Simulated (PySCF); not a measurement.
# How methods differ on the ionisation energy of Np⁸²⁺

Np⁸²⁺ [Ne] 3s1 (2S) → Np⁸³⁺ [Ne] (1S), as a difference of total energies. Computed with PySCF 2.14 in an even-tempered Gaussian basis (16 s from 30 bohr⁻², ratio 2.5; 12 p from 39 bohr⁻², ratio 2.5; 4 d from 140 bohr⁻², ratio 2.7; 4 f from 210 bohr⁻², ratio 2.7), with scalar relativity by spin-free X2C-1e. Correlated levels: outer shells: 1s2 frozen; virtual orbitals above 40 to 60 times the deepest correlated orbital energy dropped. The calculations carry no spin-orbit coupling.

```
                method  ionisation energy (eV)
                   UHF                 12515.8
                   LDA                 12520.0
                   PBE                 12528.9
                  PBE0                 12525.7
                r2SCAN                 12514.8
                 M06-L                 12510.1
                 B97-3                 12522.1
    MP2 (outer shells)                 12516.7
SCS-MP2 (outer shells)                 12516.6
```

Breit and QED terms and the two-electron picture change are absent.

For comparison: 12500 ± 170 eV (theoretical estimate listed by NIST; NIST Atomic Spectra Database, ionization energies).
